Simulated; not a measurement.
Reactions of BrH2InO2 (`[OH][In]([OH])[Br]`).

Program: an electronic-structure code. Geometries: PBE0-D4/def2-TZVP. ΔE: electronic, gas phase. CBS: MP2 limit from def2 TZ/QZ plus the TZ coupled-cluster correction, frozen cores. This one scheme is used for every species. DFT in def2-TZVPP. Elements past krypton have def2 core potentials. For Br, Hf, In, Sc, Se, Zr outer-core shells are correlated without core-valence functions, which leaves a few kJ/mol of doubt a bond. Scalar relativity is left out up to krypton. Each species was taken in one conformer, which may not be the lowest.

```tsv
reaction	CCSD(T)/CBS(def2) (kcal/mol)
`[OH][In]([OH])[Br]` + `C[O][Sc]([Cl])[Cl]` → `C[O][In]([OH])[Br]` + `[OH][Sc]([Cl])[Cl]`	4.1
`[OH][In]([OH])[Br]` + `S[SiH2]S` → `[OH][In]([SH])[Br]` + `O[SiH2]S`	?
`[OH][In]([OH])[Br]` + `FBF` → `[OH][InH][OH]` + `FB(F)Br`	?
`[OH][In]([OH])[Br]` + `CCC(C)O` → `[OH][In]([OH])[OH]` + `CCC(C)Br`	17.0
`[OH][In]([OH])[Br]` + `[OH][Hf]([F])([F])[SH]` → `[OH][In]([OH])[SH]` + `[OH][Hf]([F])([F])[Br]`	-7.2
`[OH][In]([OH])[Br]` + `F[SiH2]Cl` → `[OH][In]([Cl])[Br]` + `O[SiH2]F`	-22.1
`[OH][In]([OH])[Br]` + `C[SiH](O)O[SiH3]` → `[OH][In]([OH])[O][SiH3]` + `C[SiH](O)Br`	27.4
`[OH][In]([OH])[Br]` + `COB(O)OC` → `C[O][In]([OH])[Br]` + `COB(O)O`	1.4
`[OH][In]([OH])[Br]` + `C[SiH](N)Br` → `[OH][In]([Br])[Br]` + `C[SiH](N)O`	?
`[OH][In]([OH])[Br]` + `[F][Zr]([F])([Cl])[SeH]` → `[OH][In]([F])[Br]` + `[OH][Zr]([F])([Cl])[SeH]`	2.6
```

(1) Fill in the missing values. (An estimate is asked.)

Largest T1 diagnostic: 0.017, for `[OH][In]([OH])[OH]`.

## Answers

(1) Computed: `[OH][In]([OH])[Br]` + `S[SiH2]S` → `[OH][In]([SH])[Br]` + `O[SiH2]S`: -25.8 kcal/mol; `[OH][In]([OH])[Br]` + `FBF` → `[OH][InH][OH]` + `FB(F)Br`: +15.9 kcal/mol; `[OH][In]([OH])[Br]` + `C[SiH](N)Br` → `[OH][In]([Br])[Br]` + `C[SiH](N)O`: -23.7 kcal/mol.

Wall times of runs on species here (4 to 15 atoms): PBE0-D4/def2-TZVPP single point (30 runs), 0.6 to 8 s each on 2 to 4 threads, plus one NVIDIA H100 GPU for 2 of the runs; PBE0-D4/def2-TZVP vibrational analysis (25 runs), 14 s to 4.6 min each on 2 to 4 threads, plus one NVIDIA H100 GPU for one of the runs. They ran on various AMD EPYC, Arm Neoverse and Intel Xeon processors (where recorded). Some hosts and some GPUs were shared with other jobs. The program was a development build.
